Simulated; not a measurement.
Excited configurations of Fm LXXX: one electron is placed in a higher orbital outside [Ar] 3d2. The ground configuration is [Ar] 3d3. All-electron calculation, scalar-relativistic Kohn-Sham, r2SCAN, spin-unpolarised, spherical densities, finite nucleus; meta-GGA in the generalised Kohn-Sham scheme; Fermi nuclear charge, rms radius 5.89 fm (estimated from 0.836 A^(1/3) + 0.57 fm). Program: a radial shooting solver on a logarithmic mesh with Libxc functionals. Excitation = E - E(ground); binding = E(ion) - E, where the ion is the core of charge +80; n* = 80/sqrt(2 binding) in atomic units. These energies are relativistic, and a one-electron ion of charge +80 with no core already has n* below n in this formula (scalar-relativistic equation, point nucleus: 4p 3.918, 5s 4.838, 5p 4.911, 5f 4.977, 7d 6.949). The quantum defect is therefore taken as that value minus n*, so that it holds no relativistic shift of the bare ion.

outer orbital  excitation (eV)  binding (eV)     n*  quantum defect  eigenvalue (eV)  <r> (bohr)
4p                      4460.4        6239.5  3.736           0.182          -6203.7      0.2496
5p                      6811.7        3888.2  4.732           0.179          -3866.9      0.4073
5f                      7127.5        3572.4  4.937           0.040          -3546.4      0.3805
7d                      8846.0        1854.0  6.853           0.096          -1843.4      0.8421

Estimate the row for 5s.

Answer. excitation (eV) 6516.5; binding (eV) 4183.4; n* 4.562; quantum defect 0.276; eigenvalue (eV) -4161.4; <r> (bohr) 0.3902. The Delta-SCF ionisation energy is 10699.9 eV (NIST Atomic Spectra Database: 10860 eV, theoretical). Self-interaction in the functional shifts the binding energies and quantum defects, so they are the method's values and not measured ones. Spin polarisation and multiplet splitting are left out, so open shells lie too high by an amount that depends on their filling. Spin-orbit splitting is averaged out at the scalar-relativistic level.

Beside tabulated values, note that spin-unpolarised runs miss the spin-polarisation part of the exchange energy of open shells, and scalar-relativistic runs lack spin-orbit coupling.

Time and hardware: 7 timed runs behind this took 0.07 to 0.11 s of wall time each (median 0.1 s), on one thread (processor not recorded).
